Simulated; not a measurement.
The numbers below are computed, except where a source is named.
All-electron atom: the antimony ion Sb2+ in [Kr] 4d10 5s2 5p1. Code: a radial shooting solver on a logarithmic mesh with Libxc functionals. Model: Dirac Kohn-Sham, PBE, spin-unpolarised, spherical densities, point nucleus; open shells are shared between the two j in proportion to 2j + 1; speed of light set to 411.108 atomic units (3 times the physical value, a model run).

Normalised radial functions P(r) = r R(r) (large component), r in bohr:

r,4d5/2,5p1/2
0.0009812,0.0000,0.0002
0.001309,0.0000,0.0004
0.001745,0.0000,0.0007
0.002309,0.0000,0.0012
0.00308,0.0000,0.0020
0.004108,0.0001,0.0034
0.00548,0.0002,0.0058
0.007308,0.0005,0.0096
0.00967,0.0012,0.0157
0.0129,0.0027,0.0255
0.0172,0.0061,0.0403
0.02294,0.0131,0.0613
0.0306,0.0274,0.0885
0.04081,0.0552,0.1183
0.054,0.1038,0.1410
0.07203,0.1861,0.1413
0.09607,0.3060,0.0976
0.1281,0.4483,-0.0006
0.1709,0.5600,-0.1289
0.2261,0.5511,-0.2129
0.3016,0.3286,-0.1685
0.4022,-0.1206,0.0311
0.5365,-0.6536,0.2672
0.7155,-1.0226,0.3330
0.9467,-1.0551,0.1255
1.263,-0.8035,-0.2647
1.684,-0.4618,-0.6071
2.246,-0.1963,-0.7212
2.996,-0.0572,-0.5745
3.964,-0.0108,-0.3177
5.287,-0.0010,-0.1105
7.052,0.0000,-0.0213

4d5/2: eigenvalue -53.228 eV, 1 radial node at r = 0.376 bohr, <r> = 1.02 bohr, 90 % of the charge inside 1.57 bohr. 5p1/2: eigenvalue -20.098 eV, 3 radial nodes at r = 0.128, 0.388, 1.05 bohr, <r> = 2.51 bohr, 90 % of the charge inside 3.68 bohr.

Timing: the run behind this took 0.13 s of wall time on one thread (processor not recorded).
